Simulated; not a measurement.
C2HFZn can be A, `F[C]1=[CH][Zn]1`, or B, `C#[C][Zn][F]`.

Gas-phase electronic energies from the program, PBE0-D4/def2-TZVP geometries. CCSD(T)/CBS is the MP2 limit (def2-TZVPP, def2-QZVPP) plus CCSD(T) − MP2 in def2-TZVPP, frozen cores. Functionals use def2-TZVPP. B3LYP here is the variant with VWN-RPA as its local correlation; programs differ in this. Scalar relativity is left out up to krypton.

A:

```xyz
5

F    -0.292    0.389   -1.694
C     0.352    0.124   -0.557
C    -0.297   -0.140    0.623
Zn    1.613   -0.205    0.847
H    -1.377   -0.168    0.780
```

B:

```xyz
5

C    -0.2407   -0.5408    1.4841
C    -0.0588   -0.1320    0.3622
Zn    0.2192    0.4928   -1.3523
F     0.4815    1.0818   -2.9687
H    -0.4012   -0.9018    2.4747
```

Task: Which isomer does CCSD(T)/CBS put lower? Give the gap. (An estimate is asked.)

Result: the program gave: B, by 88.5 kcal/mol.

Task: Give E(B) − E(A) in kcal/mol with B3LYP-D4, HF/def2-TZVPP, B2PLYP, PBE-D4, MP2/def2-TZVPP, PBE0-D4, LDA (SPW92). (Best estimate.)

Result: Computed: B3LYP-D4 -86.8, HF/def2-TZVPP -100.3, B2PLYP -88.9, PBE-D4 -76.8, MP2/def2-TZVPP -92.0, PBE0-D4 -81.9, LDA (SPW92) -72.4. None reverses the order clearly.

Task: Does the order hold for the free energy at 298.15 K (harmonic terms from PBE0-D4)? (Estimate.)

Result: Computed: Yes: G(B) − G(A) = -87.6 kcal/mol.

Largest T1 diagnostic: 0.027.

From r2SCAN to r2SCAN0 (25 % exact exchange), in def2-TZVPP and without D4, E(B) − E(A) moves by −2.9 kcal/mol. In def2-TZVPP, CCSD(T) changes the Hartree–Fock value by +13.8 kcal/mol (the triples alone add +4.1 kcal/mol) and MP2 changes it by +8.3 kcal/mol.

Wall-clock times of runs on species here (5 atoms): PBE-D4/def2-TZVPP single point (2 runs), 2.2 to 2.9 s each; PBE0-D4/def2-TZVPP single point (2 runs), 2.5 to 3.1 s each; B3LYP-D4/def2-TZVPP single point (2 runs), 3.9 to 4.6 s each; PBE0-D4/def2-TZVP relaxation (2 runs), 18 to 25 s each; PBE0-D4/def2-TZVP vibrational analysis (2 runs), 67 to 78 s each. They ran on 2 threads of Arm Neoverse V1. The hosts were shared with other jobs. The program was a development build.
